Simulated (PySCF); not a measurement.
Several structures and their simulated spectra, in scrambled order.

A. SMILES CC(C)O[SiH2]C(C)(C)C
B. SMILES O1CC[SiH2][C@@H](C#C)[C@H]1C#N
C. SMILES [H]/N=C\C#CC(F)=C(F)F

Spectrum 1. ¹H NMR (500 MHz, computed): δ 12.16 (br s, 1H), 8.13 (s, 1H). ¹³C{¹H} NMR (computed): δ 175.6 (C), 153.3 (CH), 123.9 (C), 110.6 (C), 83.8 (C).

Spectrum 2. ¹H NMR (500 MHz, computed): δ 4.69 (s, 2H), 4.12 (sept, 1H), 1.28 (d, 6H), 1.01 (s, 9H). ¹³C{¹H} NMR (computed): δ 69.9 (CH), 27.6 (CH3), 27.2 (CH3), 20.7 (C).

Spectrum 3. ¹H NMR (500 MHz, computed): δ 5.10 (m, 1H), 4.62 (m, 1H), 4.35 (m, 1H), 4.27 (m, 1H), 4.23 (m, 1H), 2.35 (m, 1H), 1.71 (d, 1H), 1.08 (m, 1H), 0.60 (m, 1H). ¹³C{¹H} NMR (computed): δ 120.4 (C), 84.4 (C), 80.0 (CH), 70.1 (CH), 65.5 (CH2), 18.7 (CH), 11.0 (CH2).

[PySCF: GFN2-xTB structure; GIAO PBE0/pcSseg-1 shieldings; isolated molecule; non-relativistic Hamiltonian; one conformer; rapidly exchanging positions averaged]

Scale: ¹H (σref 31.72), ¹³C (σref 186.93) vs TMS (reference shieldings calculated alike). Splittings of carbon signals by F and P are missing where no couplings were computed. Where no couplings were computed, multiplicities follow the n + 1 count of equivalent neighbours, and m marks all less simple cases (inequivalent or close neighbours, rings, F or P nearby). Shifts are as computed. Against solution values, carbons near 30 ppm lie about +3 ppm off and those near 130 ppm about +5 ppm. Of 1211 compounds with measured shifts, 218 miss one by over three times the rms of a fit or turn the order of signals round; such compounds aren't used in these exercises. OH and NH positions are gas-phase values without hydrogen bonding to other molecules.

Which spectrum belongs to which compound?

Results:

1–C, 2–A, 3–B.

- Spectrum 1 (C): 5 ¹³C signals; δC 123.9 is a fully substituted alkene carbon; δC 83.8 is an alkyne carbon.
- Spectrum 2 (A): 4 ¹³C signals; δC 69.9 is an sp3 CH bonded to O; δC 27.6 is a methyl carbon.
- Spectrum 3 (B): 7 ¹³C signals; δC 120.4 is a nitrile carbon; δC 84.4 is an alkyne carbon.

Cost: 3 timed runs behind this (PBE0/pcSseg-1 NMR shielding; inputs of 11 to 27 atoms) needed 17 to 54 s of wall time each, on one thread of Arm Neoverse V1 (where recorded). Some hosts were shared, so the times are rough.
